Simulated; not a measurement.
Consider the ligand exchange at a Zn–C bond: `N[CH2][ZnH]` + `CNC` → `C[N](C)[ZnH]` + CH₃NH₂.

Program: an electronic-structure code. Geometries: PBE0-D4/def2-TZVP. ΔE: electronic, gas phase. CBS: MP2 limit from def2 TZ/QZ plus the TZ coupled-cluster correction, frozen cores. Functionals use def2-TZVPP. Scalar relativity is left out up to krypton. Each species was taken in one conformer, which may not be the lowest.

```json
{"level": "r2SCAN-D4", "ΔE (kJ/mol)": "-50.0", "difference from CCSD(T)/CBS": "-2.1"}
{"level": "r2SCAN0-D4", "ΔE (kJ/mol)": "-47.8", "difference from CCSD(T)/CBS": "0.1"}
{"level": "ωB97X-V", "ΔE (kJ/mol)": "-46.3", "difference from CCSD(T)/CBS": "1.6"}
{"level": "PBE-QIDH", "ΔE (kJ/mol)": "-47.3", "difference from CCSD(T)/CBS": "0.6"}
{"level": "PBE", "ΔE (kJ/mol)": "-42.9", "difference from CCSD(T)/CBS": "5.0"}
{"level": "PBE0", "ΔE (kJ/mol)": "-42.2", "difference from CCSD(T)/CBS": "5.7"}
{"level": "r2SCANh", "ΔE (kJ/mol)": "-48.4", "difference from CCSD(T)/CBS": "-0.5"}
{"level": "BHLYP", "ΔE (kJ/mol)": "-45.8", "difference from CCSD(T)/CBS": "2.1"}
{"level": "SCS-MP2/def2-QZVPP", "ΔE (kJ/mol)": "-51.2", "difference from CCSD(T)/CBS": "-3.3"}
{"level": "HF/CBS(def2)", "ΔE (kJ/mol)": "-47.8", "difference from CCSD(T)/CBS": "0.1"}
{"level": "CCSD(T)/CBS", "ΔE (kJ/mol)": "-47.9", "difference from CCSD(T)/CBS": "0"}
```

Largest T1 diagnostic among the species: 0.015.

The D4 term adds −3.1 kJ/mol with B3LYP and −1.8 kJ/mol with PBE0; it sums over pairs of atoms, weighted by their polarisabilities, and B3LYP, whose exchange is more repulsive, gets the larger term. Leaving LDA and LC-ωPBE aside and taking each functional with its dispersion term where it has one, the values, not all of them listed here, spread over 6.6 kJ/mol, from r2SCAN-D4 to ωB97M-V. LDA lies −5.8 kJ/mol from PBE without D4.

B3LYP here is the variant with VWN-RPA as its local correlation; programs differ in this.

Wall times of runs on species here (7 to 11 atoms): PBE0-D4/def2-TZVPP single point (4 runs), 1.1 to 3.3 s each; r2SCAN0-D4/def2-TZVPP single point (4 runs), 1.9 to 5.5 s each; wB97X-V/def2-TZVPP single point (4 runs), 3.4 to 8.5 s each; wB97M-V/def2-TZVPP single point (4 runs), 4.1 to 12 s each; PBE0-D4/def2-TZVP relaxation (4 runs), 4.4 to 21 s each; PBE0-D4/def2-TZVP vibrational analysis (4 runs), 25 s to 2 min each. They ran on 2 to 4 threads of Arm Neoverse V2 (where recorded). Some hosts were shared, and the program was a development build.
